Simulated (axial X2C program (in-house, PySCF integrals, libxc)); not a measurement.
## Curves of MdI⁺ from open-shell CI on f12 s1

Calculated with an in-house all-electron X2C program for linear molecules (integrals from PySCF): two-component X2C with atomic mean-field Coulomb and Gaunt terms, basis Md dyall-v3z, I dyall-v3z (cores contracted in-house). Orbitals come from Hartree–Fock averaged over the configuration Md f12 s1; CI then distributes these electrons over the f, s shells of Md.

Scan along the bond; masses Md 258.098 u, I 126.904 u. Energies in cm⁻¹ from the lowest point; levels are followed by energy order within each Ω. Lowest level at 2.782 Å: 100% f12 s1.

```tsv
R (Å)	(1)Ω=1/2	(1)Ω=3/2	(1)Ω=5/2	(1)Ω=7/2	(1)Ω=9/2	(1)Ω=11/2	(2)Ω=1/2
2.587	2058	2121	2238	2403	2627	2977	3336
2.685	432	492	611	785	1031	1401	1669
2.782	0	59	176	354	609	986	1204
2.893	528	584	698	875	1131	1504	1699
3.005	1818	1871	1980	2152	2403	2763	2959
3.130	3831	3881	3983	4147	4385	4726	4939
3.283	6747	6792	6885	7035	7254	7565	7808
```

Q: Fit the curves (1)Ω=1/2, (1)Ω=3/2, (1)Ω=5/2, (1)Ω=7/2, (1)Ω=9/2, (1)Ω=11/2, (2)Ω=1/2 near their minima.

A: From the open-shell CI curves, Te from the lowest:

```tsv
level	Te (cm⁻¹)	Re (Å)	ωe (cm⁻¹)
(1)Ω=1/2	0	2.778	189.3
(1)Ω=3/2	59	2.778	189.2
(1)Ω=5/2	176	2.778	189.0
(1)Ω=7/2	354	2.778	188.5
(1)Ω=9/2	609	2.777	187.8
(1)Ω=11/2	986	2.777	186.8
(2)Ω=1/2	1205	2.781	188.6
```

Without dynamic correlation distances can be off by several hundredths of an Å (long for ionic bonds, short for multiple bonds) and the wavenumbers are rough.

The 7 lowest curves are shown; the next is (2)Ω=3/2, from 1291 cm⁻¹.

There is no dynamic correlation: spin–orbit spacings and, for f shells, spacings inside one term are the most reliable numbers, splittings between terms come out too wide, and energies between configurations are not reliable, so the lowest level need not be the ground state of the molecule. At most 4 roots were kept for each Ω > 0 (twice that for Ω = 0) within 2.2 eV of the lowest, so higher up levels can be missing between those listed; levels with Ω > 0 are doubly degenerate and listed once, Ω = 0 levels singly.

Run times: 9 timed runs behind this (inputs of 2 atoms) took 3 to 55 s of wall time each (median 4 s), on one thread of AMD EPYC 9R45 (Zen 5). The hosts were shared with other jobs.
